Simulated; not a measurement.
All-electron atom: He in [He]. All-electron calculation, scalar-relativistic Kohn-Sham, exchange-only PBE, spin-polarised, spherical densities, point nucleus. Program: a radial shooting solver on a logarithmic mesh with Libxc functionals.

Normalised radial functions P(r) = r R(r), r in bohr:

| r | 1s |
|---|---|
| 0.04394 | 0.1943 |
| 0.05156 | 0.2245 |
| 0.06051 | 0.2587 |
| 0.07101 | 0.2972 |
| 0.08333 | 0.3402 |
| 0.09779 | 0.3878 |
| 0.1148 | 0.4398 |
| 0.1347 | 0.4960 |
| 0.158 | 0.5556 |
| 0.1855 | 0.6175 |
| 0.2176 | 0.6802 |
| 0.2554 | 0.7415 |
| 0.2997 | 0.7989 |
| 0.3545 | 0.8513 |
| 0.416 | 0.8901 |
| 0.4882 | 0.9143 |
| 0.5729 | 0.9207 |
| 0.6724 | 0.9065 |
| 0.789 | 0.8703 |
| 0.9259 | 0.8123 |
| 1.087 | 0.7346 |
| 1.275 | 0.6412 |
| 1.496 | 0.5378 |
| 1.756 | 0.4315 |
| 2.061 | 0.3291 |
| 2.418 | 0.2366 |
| 2.838 | 0.1587 |
| 3.33 | 0.0980 |
| 3.908 | 0.0548 |

1s: eigenvalue -15.051 eV, 0 radial nodes, <r> = 0.953 bohr, 90 % of the charge inside 1.76 bohr.

Cost: the run behind this took 0.07 s on one thread (processor not recorded).
